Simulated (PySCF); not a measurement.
Compound: C7H10O2Si.
SMILES with atom numbers: `[CH3:1][O:2][SiH2:3][O:4][c:5]1[cH:6][cH:7][cH:8][cH:9][cH:10]1`

Cartesian coordinates in Å at the PBE0-D3(BJ)/def2-SVP level; atoms count from 1:
```
atom  x, y, z in Å
C1     3.840   -1.174   -0.144
O2     3.440    0.054   -0.694
Si3    2.037    0.833   -0.337
O4     0.790   -0.207   -0.752
C5    -0.537   -0.099   -0.526
C6    -1.333   -1.230   -0.737
C7    -2.706   -1.164   -0.524
C8    -3.302    0.024   -0.098
C9    -2.508    1.149    0.111
C10   -1.132    1.095   -0.102
H11    3.834   -1.154    0.961
H12    4.867   -1.389   -0.476
H13    3.186   -1.997   -0.479
H14    2.011    2.066   -1.163
H15    1.921    1.132    1.122
H16   -0.850   -2.150   -1.071
H17   -3.318   -2.054   -0.694
H18   -4.380    0.071    0.069
H19   -2.961    2.087    0.441
H20   -0.521    1.988    0.055
```

NICS is the negative of the GIAO shielding at a point without a nucleus: at the ring centre (0) and 1 Å above and below it (1); zz is the component along the ring normal. Level: GIAO HF/pcSseg-1 (PySCF, non-relativistic, gas phase) on the PBE0-D3(BJ)/def2-SVP geometry, one conformer.

Ring bond lengths (Å): C5–C6 1.399, C6–C7 1.391, C7–C8 1.396, C8–C9 1.393, C9–C10 1.394, C10–C5 1.400.

Task: Give the NICS values of each ring in ppm.

Result: 
```csv
ring,type,NICS(0),"NICS(1), two faces","NICS(1)zz, two faces",rms pucker (Å),"centre to ring atoms, mean (Å)"
C5–C6–C7–C8–C9–C10,6-membered carbocycle; formal bonds all aromatic,-11.1,-12.3 / -12.3,-30.0 / -30.2,0.00,1.40
```

Task: What can be read from them?

Result: 
- C5–C6–C7–C8–C9–C10: mean NICS(1)zz -30.1 ppm, shielded, aromatic by this magnetic criterion (flat ring, no four-coordinate atom).

Task: What does the geometric index give? HOMA = 1 − mean of α(R − Ropt)² over the ring bonds, with Krygowski's 1993 parameters (CC: Ropt 1.388 Å, α 257.7 Å⁻²).

Result: 
- C5–C6–C7–C8–C9–C10: HOMA 0.98 = 1 − EN − GEO, with mean bond length 1.395 Å, EN = α(Ropt − mean)² = 0.014 and GEO = α × variance = 0.003. The geometric and the magnetic index point the same way.

Task: What is the mean of the two in-plane components of NICS at the second NICS(1) probe listed for ring C5–C6–C7–C8–C9–C10, 1 Å off the ring?

Result: The isotropic value is a third of the trace: (3 × -12.3 − (-30.2))/2 = -3.4 ppm.

Task: How do the values depend on the level or the medium?

Result: 
```csv
level,"NICS(0), C5–C6–C7–C8–C9–C10","mean NICS(1)zz, C5–C6–C7–C8–C9–C10"
"HF/pcSseg-1, gas",-11.1,-30.1
"PBE0/pcSseg-1, gas",-9.7,-27.4
"PBE0/pcSseg-1, IEF-PCM benzene",-9.6,-27.5
"PBE0/pcSseg-1, IEF-PCM methanol",-9.5,-27.5
```

The geometry is the same throughout; the continuum's cavity takes Bondi-type radii × 1.2.

Time: 17 s of wall time; peak memory 1.2 GiB. Hardware: an Intel Xeon 6975P-C with one thread, shared host with 192 logical CPUs at a one-minute load of 55. This is the whole shielding run at HF/pcSseg-1, SCF included.
